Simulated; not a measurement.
Reactions of C₃H₈S₂ (`SCCCS`).

Isolated molecules relaxed with PBE0-D4/def2-TZVP; ΔE leaves out vibrations. CBS: MP2 limit from def2 TZ/QZ plus the TZ coupled-cluster correction, frozen cores. This one scheme is used for every species. Functionals use def2-TZVPP. For Ge outer-core shells are correlated without core-valence functions, which leaves a few kJ/mol of doubt a bond. Scalar relativity is left out up to krypton. One conformer a species, not always the lowest.

```tsv
reaction	CCSD/CBS(def2) (kJ/mol)	HF/CBS(def2) (kJ/mol)	B2PLYP (kJ/mol)	CCSD(T)/CBS(def2) (kJ/mol)
`SCCCS` + `OB[SiH3]` → `[SiH3]BOCS` + `CCS`	43	31	35	43
`SCCCS` + H–F → `FCCCS` + H₂S	29	3	19	32
`SCCCS` + `[NH2][GeH3]` → `SC[NH][GeH3]` + `CCS`	28	25	23	27
`SCCCS` + ethane → `CCCS` + `CCS`	-1	-2	-1	-1
`SCCCS` + `C#CO` → `C#COCCS` + CH₃SH	34	18	26	34
`SCCCS` + fluoromethane → `FCCCS` + CH₃SH	-13	-17	-14	-11
```

Largest T1 diagnostic: 0.014, for `OB[SiH3]`.

Wall-clock times of runs on species here: PBE0-D4/def2-TZVP vibrational analysis (11 runs), 1.2 s to 2.9 min each. They ran on 2 to 4 threads of various Arm Neoverse and Intel Xeon processors (where recorded). Some shared hosts; development build.
